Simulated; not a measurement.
Effect of the nuclear size on neutral flerovium, [Rn] 5f14 6d10 7s2 7p2. All-electron calculation, Dirac Kohn-Sham, relativistic LDA (MacDonald-Vosko exchange, VWN5 correlation), spin-unpolarised, spherical densities, finite nucleus; open shells fill j = l - 1/2 first; Fermi nuclear charge, rms radius 6.1 fm. Program: a radial shooting solver on a logarithmic mesh with Libxc functionals. The rms radius is varied about that value; shifts are against it.

[
 {"rms radius (fm)": "4.9561", "total energy shift (eV)": "-1150", "density at nucleus (e/bohr^3)": "5.014e+07", "1s1/2 shift (meV)": "-402000", "2s1/2 shift (meV)": "-87700", "5p1/2 shift (meV)": "-343", "6s1/2 shift (meV)": "-459", "6p1/2 shift (meV)": "-62.2", "7s1/2 shift (meV)": "-53.0", "7p1/2 shift (meV)": "1.56"},
 {"rms radius (fm)": "5.5482", "total energy shift (eV)": "-557", "density at nucleus (e/bohr^3)": "4.493e+07", "1s1/2 shift (meV)": "-195000", "2s1/2 shift (meV)": "-42500", "5p1/2 shift (meV)": "-167", "6s1/2 shift (meV)": "-222", "6p1/2 shift (meV)": "-30.3", "7s1/2 shift (meV)": "-25.7", "7p1/2 shift (meV)": "0.750"},
 {"rms radius (fm)": "6.1036", "total energy shift (eV)": "0", "density at nucleus (e/bohr^3)": "4.095e+07", "1s1/2 shift (meV)": "0.000", "2s1/2 shift (meV)": "0.000", "5p1/2 shift (meV)": "0.000", "6s1/2 shift (meV)": "0.000", "6p1/2 shift (meV)": "0.000", "7s1/2 shift (meV)": "0.000", "7p1/2 shift (meV)": "0.000"},
 {"rms radius (fm)": "6.5125", "total energy shift (eV)": "412", "density at nucleus (e/bohr^3)": "3.845e+07", "1s1/2 shift (meV)": "144000", "2s1/2 shift (meV)": "31300", "5p1/2 shift (meV)": "124", "6s1/2 shift (meV)": "164", "6p1/2 shift (meV)": "22.5", "7s1/2 shift (meV)": "18.9", "7p1/2 shift (meV)": "-0.549"},
 {"rms radius (fm)": "7.2694", "total energy shift (eV)": "1180", "density at nucleus (e/bohr^3)": "3.454e+07", "1s1/2 shift (meV)": "411000", "2s1/2 shift (meV)": "89400", "5p1/2 shift (meV)": "354", "6s1/2 shift (meV)": "467", "6p1/2 shift (meV)": "64.5", "7s1/2 shift (meV)": "53.8", "7p1/2 shift (meV)": "-1.56"}
]

Slopes of the eigenvalues against <r^2> in GHz/fm^2, as finite differences over the two radii next to the reference (eigenvalue slopes, not the field-shift constants of lines): 1s1/2 7040000, 2s1/2 1540000, 5p1/2 6030, 6s1/2 8030, 6p1/2 1100, 7s1/2 926, 7p1/2 -27.0.

Timing: 5 timed runs behind this took 0.23 s of wall time each, on one thread (processor not recorded).
